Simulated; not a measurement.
The gradient vanishes at this geometry of NbH5 (point group D5h).

```xyz
6

Nb     0.0000     0.0000     0.0000
H      1.7929     0.0000     0.0000
H      0.5541     1.7051     0.0000
H     -1.4505     1.0539     0.0000
H     -1.4505    -1.0539     0.0000
H      0.5541    -1.7051     0.0000
```
Charge 0, spin multiplicity 1.

Is this stationary point a minimum or a saddle point for Hartree-Fock/def2-TZVP with def2 ECPs, restricted as run? Give the evidence from the Hessian.

Saddle of order 3, 1072i, 1072i, 924i cm⁻¹. Harmonic wavenumbers (cm⁻¹): 1072i, 1072i, 924i, 634, 634, 969, 969, 1728, 1728, 1779, 1779, 1968. The lowest imaginary mode moves mainly H4, H5, H6, H3. Stepping along it and relaxing lowers the energy by 66.1 kcal/mol: the bonds are kept, in a shape that is five-coordinate with largest angles of 126° and 120° (that point against this one: H–Nb 1.69/1.75/1.78 against 1.79 Å; sorted bond angles differing by up to 41°), and the point group is then C2v (first-order saddle, 282i cm⁻¹). Further pushes lead 1.67 kcal/mol lower still, to a minimum (same bonds, five-coordinate with largest angles of 123° and 123°; C4v).
